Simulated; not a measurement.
Results of a calculation; reference values are marked as such.
Question: At32+, configuration [Kr] 4d10 4f6 5d1 (not the ground configuration). Code: a radial shooting solver on a logarithmic mesh with Libxc functionals. Model: scalar-relativistic Kohn-Sham, OLYP, spin-unpolarised, spherical densities, point nucleus. Some entries of the table are withheld. Estimate them.

orbital,occ.,eigenvalue (eV),<r^2> (bohr^2),<r> (bohr)
1s,2,(1),0.0003248,0.01528
2s,2,(2),0.004905,0.06428
2p,6,(3),0.004236,0.05883
3s,2,-5383.362,0.03129,0.1654
3p,6,-4643.407,0.03266,0.1678
3d,10,-3929.448,0.02701,0.1521
4s,2,-2055.318,0.1381,0.3503
4p,6,-1800.824,0.1544,0.3693
4d,10,-1525.103,(4),0.3756
4f,6,-1236.909,0.1473,0.3585
5s,0,-1041.230,0.4693,0.6489
5p,0,(5),0.5326,0.6902
5d,1,-824.5472,0.5981,0.7288
5f,0,(6),0.6516,0.7571
6d,0,-534.1631,1.540,1.172

Answer: 
(1) 1s eigenvalue (eV): -97083.70
(2) 2s eigenvalue (eV): -18545.98
(3) 2p eigenvalue (eV): -15941.06
(4) 4d <r^2> (bohr^2): 0.1615
(5) 5p eigenvalue (eV): -939.9830
(6) 5f eigenvalue (eV): -706.6925

The calculation behind this needed 0.13 s of wall time on one thread of Arm Neoverse V2. The host was shared with other jobs, which can slow a run.
